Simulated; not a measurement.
Consider the formal exchange of groups at a Te–Si bond: `C[Si](O)(F)[TeH]` + `FC(F)F` → `FC(F)(F)[TeH]` + `C[SiH](O)F`.

Computed with an electronic-structure code on PBE0-D4/def2-TZVP structures; ΔE is electronic, products minus reactants. CCSD(T)/CBS adds triple-zeta CCSD(T) − MP2 to the extrapolated MP2 energy (def2 sets, frozen cores). This one scheme is used for every species. DFT in def2-TZVPP. B3LYP here is the variant with VWN-RPA as its local correlation; programs differ in this. Elements past krypton have def2 core potentials. For Te outer-core shells are correlated without core-valence functions, which leaves a few kJ/mol of doubt a bond. One conformer a species, not always the lowest.

CCSD(T)/CBS gives +1.33 eV.

(1) Another level gave +1.27 eV. Which?
A. CCSD/def2-TZVPP
B. ωB97X-V/def2-TZVPP
C. B3LYP/def2-TZVPP
D. MP2/def2-TZVPP

Largest T1 diagnostic among the species: 0.012.

Answers

(1) B. ωB97X-V 1.27, MP2/def2-TZVPP 1.41, CCSD/def2-TZVPP 1.34, B3LYP 1.22 eV.

The D4 term adds +0.05 eV with B3LYP and +0.03 eV with PBE0; it sums over pairs of atoms, weighted by their polarisabilities, and B3LYP, whose exchange is more repulsive, gets the larger term. From PBE to PBE0 (25 % exact exchange), in def2-TZVPP and without D4, ΔE moves by +0.10 eV.

CCSD(T)/CBS has its own doubt, a few kJ/mol and more with outer-core shells, so smaller differences from it don't rank the levels.

Wall times of runs on species here (5 to 10 atoms): PBE0-D4/def2-TZVPP single point (4 runs), 0.65 to 2.5 s each; CCSD(T)/def2-TZVPP single point (4 runs), 4.3 s to 3.1 min each. They ran on 2 to 4 threads of AMD EPYC 9R14 or Arm Neoverse V2 (where recorded). Some hosts were shared, so the times are rough. The program was a development build.
